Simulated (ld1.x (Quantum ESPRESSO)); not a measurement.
## Pseudopotential generation for Lu: PAW, PBEsol, scalar-relativistic.

ld1.x (Quantum ESPRESSO) 7.5 was run on this input:

```
&input
   title='Lu', zed=71., rel=1, dft='PBESOL', iswitch=3,
   config='[Xe] 4f14 5d1 6s1 6p0',
   nld=3, rlderiv=2.35, eminld=-7.0, emaxld=5.0, deld=0.02
 /
 &inputp
   pseudotype=3, lpaw=.true., tm=.true., lloc=-2, rcloc=1.45,
   nlcc=.true., new_core_ps=.true., rcore=1.85,
   which_augfun='PSQ', rmatch_augfun_nc=.true.,
   file_pseudopw='Lu.UPF', file_wfcaegen='ae.wfc', file_wfcncgen='nc.wfc', file_beta='beta', file_chi='chi', file_wfcusgen='us.wfc'
 /
6
5S  1  0   2.00   0.00  1.55  1.90  0.0
6S  2  0   1.00   0.00  1.55  1.90  0.0
5P  2  1   6.00   0.00  1.80  2.15  0.0
6P  3  1   0.00   0.00  1.80  2.15  0.0
5D  3  2   1.00   0.00  1.75  2.15  0.0
5D  3  2   0.00   1.45  1.75  2.15  0.0
 &test
   configts(1)='5s2 5p6 5d1 6s1 6p0'
 /
```

Command:

```bash
ld1.x < Lu.in > Lu.out
```

The program printed (shortened: banner, matrices, multipoles, cross overlaps and the repeated all-electron block are left out):

```
Program LD1 v.7.5
     --------------------------- All-electron run ----------------------------

     Lu
     scalar relativistic calculation

     atomic number is 71.00
     dft =PBESOL   lsd =0 sic =0 latt =0  beta=0.20 tr2=1.0E-14
     Exchange-correlation= PBESOL
                           (   1   4  10   8   0   0   0)
     mesh =1271 r(mesh) = 100.71756 a.u. xmin = -7.00 dx = 0.01250
     1 Ry =  13.60569312 eV, c = 137.03599908

     n l     nl                  e(Ry)          e(Ha)          e(eV)
     1 0     1S 1( 2.00)     -4647.2540     -2323.6270    -63229.1113
     2 0     2S 1( 2.00)      -791.5038      -395.7519    -10768.9572
     2 1     2P 1( 6.00)      -696.4124      -348.2062     -9475.1738
     3 0     3S 1( 2.00)      -179.7377       -89.8689     -2445.4562
     3 1     3P 1( 6.00)      -151.2082       -75.6041     -2057.2920
     4 0     4S 1( 2.00)       -36.1548       -18.0774      -491.9118
     4 1     4P 1( 6.00)       -26.7936       -13.3968      -364.5450
     3 2     3D 1(10.00)      -116.9579       -58.4789     -1591.2928
     5 0     5S 1( 2.00)        -4.9852        -2.4926       -67.8265
     5 1     5P 1( 6.00)        -2.8238        -1.4119       -38.4193
     4 2     4D 1(10.00)       -14.5892        -7.2946      -198.4956
     4 3     4F 1(14.00)        -1.2041        -0.6021       -16.3827
     5 2     5D 1( 1.00)        -0.5808        -0.2904        -7.9021
     6 0     6S 1( 1.00)        -0.7517        -0.3758       -10.2271
     6 1     6P 1( 0.00)        -0.4401        -0.2200        -5.9873

     final scf error:  8.5E-15 reached in  29 iterations

     Etot =  -29117.226674 Ry,  -14558.613337 Ha, -396160.050714 eV

     Ekin =   31818.038742 Ry,   15909.019371 Ha,  432906.470898 eV
     Encl =  -71732.358781 Ry,  -35866.179391 Ha, -975968.460565 eV
     Eh   =   11388.135939 Ry,    5694.067970 Ha,  154943.482833 eV
     Exc  =    -591.042574 Ry,    -295.521287 Ha,   -8041.543880 eV

     normalization and overlap integrals

     s(1S/1S) =  1.000000  <r> =   0.0193  <r2> =    0.0005  r(max) =   0.0121
     s(2S/2S) =  1.000000  <r> =   0.0818  <r2> =    0.0079  r(max) =   0.0689
     s(2P/2P) =  1.000000  <r> =   0.0729  <r2> =    0.0065  r(max) =   0.0564
     s(3S/3S) =  1.000000  <r> =   0.2127  <r2> =    0.0517  r(max) =   0.1969
     s(3P/3P) =  1.000000  <r> =   0.2124  <r2> =    0.0523  r(max) =   0.1920
     s(4S/4S) =  1.000000  <r> =   0.4780  <r2> =    0.2581  r(max) =   0.4437
     s(4P/4P) =  1.000000  <r> =   0.5080  <r2> =    0.2937  r(max) =   0.4664
     s(3D/3D) =  1.000000  <r> =   0.1925  <r2> =    0.0435  r(max) =   0.1572
     s(5S/5S) =  1.000000  <r> =   1.1710  <r2> =    1.5450  r(max) =   1.0380
     s(5P/5P) =  1.000000  <r> =   1.3929  <r2> =    2.2106  r(max) =   1.1910
     s(4D/4D) =  1.000000  <r> =   0.5477  <r2> =    0.3483  r(max) =   0.4782
     s(4F/4F) =  1.000000  <r> =   0.7238  <r2> =    0.6975  r(max) =   0.4664
     s(5D/5D) =  1.000000  <r> =   2.4913  <r2> =    7.5290  r(max) =   1.7992
     s(6S/6S) =  1.000000  <r> =   3.3439  <r2> =   12.6005  r(max) =   2.9295
     s(6P/6P) =  1.000000  <r> =   4.3886  <r2> =   21.7638  r(max) =   3.8088

     ------------------------ End of All-electron run ------------------------

     --------------------- Generating PAW atomic setup --------------------

      Generating local potential from pseudized AE potential:
      Matching radius rcloc =   1.4500
      Enforcing V''(0)=0 (lloc=-2)

      Local pseudo, rcloc= 1.437 Estimated cut-off energy=    15.40 Ry

      Computing core charge for nlcc:

       r > 1.87 : true rho core
      Core charge pseudized with two Bessel functions
      Integrated core pseudo-charge :   3.53
      Wfc-us  5S rcutus= 1.891  Estimated cut-off energy=    15.41 Ry
      Wfc-us  6S rcutus= 1.891  Estimated cut-off energy=    31.11 Ry
      Wfc-us  5P rcutus= 2.143  Estimated cut-off energy=    18.46 Ry
      Wfc-us  6P rcutus= 2.143  Estimated cut-off energy=    34.02 Ry
      Wfc-us  5D rcutus= 2.143  Estimated cut-off energy=    24.50 Ry
      Wfc-us  5D rcutus= 2.143  Estimated cut-off energy=    35.92 Ry

     Required augmentation: PSQ   radius:    2.150000

     Q pseudized with Bessel functions
     Expected ecutrho=     143.0795 due to l1=  1   l2=  2

     Estimated PAW energy = -657.605774 Ryd

     ------------------- End of pseudopotential generation -------------------

     Computing logarithmic derivative in   2.35394
     Computing logarithmic derivative in   2.35394
     Computing the partial wave expansion
     R is outside the sphere for l=    0 j= 0.00
     R is outside the sphere for l=    0 j= 0.00
     R is outside the sphere for l=    1 j= 0.00
     R is outside the sphere for l=    1 j= 0.00
     R is outside the sphere for l=    2 j= 0.00
     R is outside the sphere for l=    2 j= 0.00

     ---------------------- Testing the pseudopotential ----------------------

     Lu
     scalar relativistic calculation

     atomic number is 71.00   valence charge is 11.00
     dft = SLA  PW   PSX  PSC   lsd =0 sic =0 latt =0  beta=0.20 tr2=1.0E-14
     mesh =1271 r(mesh) = 100.71756 xmin = -7.00 dx = 0.01250

     n l     nl             e AE (Ry)        e PS (Ry)    De AE-PS (Ry)
     1 0     5S   1( 2.00)       -4.98515       -4.98511       -0.00004
     2 1     5P   1( 6.00)       -2.82377       -2.82373       -0.00004
     3 2     5D   1( 1.00)       -0.58079       -0.58078       -0.00001
     2 0     6S   1( 1.00)       -0.75168       -0.75167       -0.00001
     3 1     6P   1( 0.00)       -0.44006       -0.44005       -0.00001

     eps = 4.8E-15  iter = 55

     Etot =  -29117.226674 Ry,  -14558.613337 Ha, -396160.050714 eV
     Etotps =  -657.605768 Ry,    -328.802884 Ha,   -8947.182281 eV

     Ekin =     176.448178 Ry,      88.224089 Ha,    2400.699765 eV
     Encl =    -300.094973 Ry,    -150.047487 Ha,   -4083.000116 eV
     Ehrt =      57.083740 Ry,      28.541870 Ha,     776.663855 eV
     Ecxc =    -591.042714 Ry,    -295.521357 Ha,   -8041.545784 eV
     (Ecc =      -3.349919 Ry,      -1.674959 Ha,     -45.577966 eV)

     ---------------------- End of pseudopotential test ----------------------
```

Generation and configuration tests took about 11 s on one core of a shared server CPU.

Transferability test of the new file with ld1.x, input:

```
&input
   title='Lu', zed=71., rel=1, dft='PBESOL', iswitch=2,
   config='[Xe] 4f14 5d1 6s1 6p0'
 /
 &test
   file_pseudo='Lu.UPF', nconf=8,
   configts(1)='5s2 5p6 5d1 6s1 6p0',
   configts(2)='5s2 5p6 5d1 6s2 6p0',
   configts(3)='5s2 5p6 5d1 6s0 6p0',
   configts(4)='5s2 5p6 5d0 6s0 6p0',
   configts(5)='5s2 5p6 5d2 6s1 6p0',
   configts(6)='5s2 5p6 5d1 6s1.5 6p0',
   configts(7)='5s2 5p5 5d1 6s2 6p0',
   configts(8)='5s2 5p6 5d0 6s2 6p1'
 /
```

```bash
ld1.x < Lu.test.in > Lu.test.out
```

Pseudopotential blocks of its output, shortened (energy terms left out; the distinct warnings before each block abridged to one line each):

```
     ---------------------- Testing the pseudopotential ----------------------

     n l     nl             e AE (Ry)        e PS (Ry)    De AE-PS (Ry)
     1 0     5S   1( 2.00)       -4.98515       -4.98511       -0.00004
     2 1     5P   1( 6.00)       -2.82377       -2.82373       -0.00004
     3 2     5D   1( 1.00)       -0.58079       -0.58078       -0.00001
     2 0     6S   1( 1.00)       -0.75168       -0.75167       -0.00001
     3 1     6P   1( 0.00)       -0.44006       -0.44005       -0.00001

     eps = 7.1E-15  iter = 64

     Etot =  -29117.226674 Ry,  -14558.613337 Ha, -396160.050714 eV
     Etotps =  -657.605768 Ry,    -328.802884 Ha,   -8947.182281 eV

     ---------------------- End of pseudopotential test ----------------------

          ---------------------- Testing the pseudopotential ----------------------

     n l     nl             e AE (Ry)        e PS (Ry)    De AE-PS (Ry)
     1 0     5S   1( 2.00)       -4.48969       -4.48693       -0.00275
     2 1     5P   1( 6.00)       -2.32834       -2.32629       -0.00206
     3 2     5D   1( 1.00)       -0.12991       -0.12934       -0.00057
     2 0     6S   1( 2.00)       -0.34365       -0.34345       -0.00019
     3 1     6P   1( 0.00)       -0.09697       -0.09700        0.00003

     eps = 8.1E-15  iter = 47

     Etot =  -29117.769752 Ry,  -14558.884876 Ha, -396167.439666 eV
     Etotps =  -658.148860 Ry,    -329.074430 Ha,   -8954.571414 eV
     dEtot_ae =      -0.543078 Ry
     dEtot_ps =      -0.543091 Ry,   Delta E=       0.000013 Ry

     ---------------------- End of pseudopotential test ----------------------

          ---------------------- Testing the pseudopotential ----------------------

     n l     nl             e AE (Ry)        e PS (Ry)    De AE-PS (Ry)
     1 0     5S   1( 2.00)       -5.57150       -5.57974        0.00825  !
     2 1     5P   1( 6.00)       -3.40712       -3.41362        0.00651  !
     3 2     5D   1( 1.00)       -1.10342       -1.10662        0.00320
     2 0     6S   1( 0.00)       -1.19811       -1.19989        0.00178
     3 1     6P   1( 0.00)       -0.82259       -0.82373        0.00114

     eps = 8.7E-15  iter = 41

     Etot =  -29116.254984 Ry,  -14558.127492 Ha, -396146.830207 eV
     Etotps =  -656.633031 Ry,    -328.316515 Ha,   -8933.947513 eV
     dEtot_ae =       0.971689 Ry
     dEtot_ps =       0.972737 Ry,   Delta E=      -0.001048 Ry

     ---------------------- End of pseudopotential test ----------------------

          ---------------------- Testing the pseudopotential ----------------------

     n l     nl             e AE (Ry)        e PS (Ry)    De AE-PS (Ry)
     1 0     5S   1( 2.00)       -6.45114       -6.48985        0.03871  !
     2 1     5P   1( 6.00)       -4.26410       -4.29501        0.03090  !
     3 2     5D   1( 0.00)       -1.84020       -1.85767        0.01747  !
     2 0     6S   1( 0.00)       -1.78754       -1.79950        0.01196  !
     3 1     6P   1( 0.00)       -1.32074       -1.33275        0.01201  !

     eps = 7.9E-15  iter =171

     Etot =  -29114.792117 Ry,  -14557.396059 Ha, -396126.926884 eV
     Etotps =  -655.160496 Ry,    -327.580248 Ha,   -8913.912651 eV
     dEtot_ae =       2.434557 Ry
     dEtot_ps =       2.445273 Ry,   Delta E=      -0.010716 Ry

     ---------------------- End of pseudopotential test ----------------------

          ---------------------- Testing the pseudopotential ----------------------

     n l     nl             e AE (Ry)        e PS (Ry)    De AE-PS (Ry)
     1 0     5S   1( 2.00)       -4.41543       -4.40886       -0.00657  !
     2 1     5P   1( 6.00)       -2.26044       -2.25578       -0.00466
     3 2     5D   1( 2.00)       -0.09903       -0.09847       -0.00055
     2 0     6S   1( 1.00)       -0.32650       -0.32667        0.00017
     3 1     6P   1( 0.00)       -0.09463       -0.09511        0.00048

     eps = 5.8E-15  iter = 52

     Etot =  -29117.548613 Ry,  -14558.774306 Ha, -396164.430917 eV
     Etotps =  -657.926891 Ry,    -328.963446 Ha,   -8951.551383 eV
     dEtot_ae =      -0.321939 Ry
     dEtot_ps =      -0.321123 Ry,   Delta E=      -0.000816 Ry

     ---------------------- End of pseudopotential test ----------------------

          Warning: convergence not achieved
     ---------------------- Testing the pseudopotential ----------------------

     n l     nl             e AE (Ry)        e PS (Ry)    De AE-PS (Ry)
     1 0     5S   1( 2.00)       -4.72402       -4.72201       -0.00201
     2 1     5P   1( 6.00)       -2.56296       -2.56142       -0.00153
     3 2     5D   1( 1.00)       -0.34444       -0.34391       -0.00053
     2 0     6S   1( 1.50)       -0.54111       -0.54088       -0.00023
     3 1     6P   1( 0.00)       -0.26141       -0.26135       -0.00006

     eps = 4.8E-13  iter =201

     Etot =  -29117.549316 Ry,  -14558.774658 Ha, -396164.440485 eV
     Etotps =  -657.928461 Ry,    -328.964230 Ha,   -8951.572734 eV
     dEtot_ae =      -0.322642 Ry
     dEtot_ps =      -0.322692 Ry,   Delta E=       0.000050 Ry

     ---------------------- End of pseudopotential test ----------------------

          Warning: convergence not achieved
     ---------------------- Testing the pseudopotential ----------------------

     n l     nl             e AE (Ry)        e PS (Ry)    De AE-PS (Ry)
     1 0     5S   1( 2.00)       -5.36147       -5.40399        0.04252  !
     2 1     5P   1( 5.00)       -3.15959       -3.18999        0.03040  !
     3 2     5D   1( 1.00)       -0.77912       -0.79013        0.01100  !
     2 0     6S   1( 2.00)       -0.86048       -0.86398        0.00350
     3 1     6P   1( 0.00)       -0.50381       -0.50523        0.00142

     eps = 1.7E-11  iter =201

     Etot =  -29115.044388 Ry,  -14557.522194 Ha, -396130.359211 eV
     Etotps =  -655.406955 Ry,    -327.703478 Ha,   -8917.265905 eV
     dEtot_ae =       2.182285 Ry
     dEtot_ps =       2.198813 Ry,   Delta E=      -0.016528 Ry

     ---------------------- End of pseudopotential test ----------------------

          Warning: convergence not achieved
     ---------------------- Testing the pseudopotential ----------------------

     n l     nl             e AE (Ry)        e PS (Ry)    De AE-PS (Ry)
     1 0     5S   1( 2.00)       -4.72610       -4.73503        0.00894  !
     2 1     5P   1( 6.00)       -2.55366       -2.56045        0.00679  !
     3 2     5D   1( 0.00)       -0.27675       -0.27903        0.00228
     2 0     6S   1( 2.00)       -0.44204       -0.44266        0.00061
     3 1     6P   1( 1.00)       -0.15947       -0.15951        0.00004

     eps = 2.7E-12  iter =201

     Etot =  -29117.697161 Ry,  -14558.848581 Ha, -396166.452022 eV
     Etotps =  -658.075886 Ry,    -329.037943 Ha,   -8953.578555 eV
     dEtot_ae =      -0.470487 Ry
     dEtot_ps =      -0.470117 Ry,   Delta E=      -0.000370 Ry

     ---------------------- End of pseudopotential test ----------------------
```
